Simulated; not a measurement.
Two structures of CH₅BOS, singlet, reached by relaxing down either side of one saddle point (PBE0-D4/def2-TZVP). Energies are electronic, without zero-point energy. Computed with an electronic-structure code (basis: def2-TZVPP and def2-QZVPP); correlated methods freeze the cores. Extrapolation: Hartree–Fock as exp(−7.88 √X), correlation as X^−2.97. First:

```xyz
9
angstrom
B -0.4419 0.1410 -0.1975
S -1.6114 -0.8344 0.8157
O -0.9494 0.9495 -1.1647
H -1.9069 0.9427 -1.2410
C 1.1080 0.0772 0.0069
H -0.6917 -1.4366 1.5832
H 1.4812 -0.9407 -0.1404
H 1.6293 0.7376 -0.6885
H 1.3830 0.3638 1.0262
```

Second:

B1  (0.225, 0.982, -0.540)
S2  (-2.047, -1.577, 0.409)
O3  (-0.805, 1.547, -0.813)
H4  (-2.176, -0.371, -0.172)
C5  (1.525, 0.260, -0.195)
H6  (-2.251, -1.069, 1.634)
H7  (1.293, -0.742, 0.174)
H8  (2.163, 0.170, -1.076)
H9  (2.074, 0.800, 0.579)
(Å)

(1) Which bonds change from the first to the second?

(2) Give the saddle point's structure and its height above each. (To be estimated.)

The T1 diagnostic stays at or below 0.016.

Results:

(1) CH₅BOS ([CH3][B]([OH])[SH]) → CH₃BO ([CH3][B][O]) + H₂S; bonds formed: S2–H4; bonds broken: B1–S2, O3–H4.

(2) By the calculation: 2.088 eV above the first and 1.133 eV above the second (CCSD(T) at an estimated basis limit (MP2 extrapolated from triple and quadruple zeta, plus CCSD(T) − MP2 in triple zeta)).
| atom | x (Å) | y (Å) | z (Å) |
| --- | --- | --- | --- |
| B1 | -0.1697 | 0.3435 | -0.3991 |
| S2 | -1.6182 | -1.1755 | 0.4379 |
| O3 | -1.0625 | 1.0735 | -0.9250 |
| H4 | -1.8781 | 0.1079 | -0.3811 |
| C5 | 1.3292 | 0.0936 | -0.1360 |
| H6 | -1.7037 | -0.5220 | 1.6084 |
| H7 | 1.6346 | -0.8727 | -0.5440 |
| H8 | 1.9307 | 0.8809 | -0.5974 |
| H9 | 1.5379 | 0.0711 | 0.9360 |

Labels in which every atom is bracketed show which atoms are joined, not bond orders.

For scale, one of the runs: CCSD(T)/def2-TZVPP, 205 basis functions, launched by `dft run in.yaml --threads 4 --pin off --events-out ev --progress --plain --max-ram 9574MiB`. The run took 40 s on 4 CPU threads of an Arm Neoverse V2 (shared host), with 2.7 GiB of host memory at its peak.
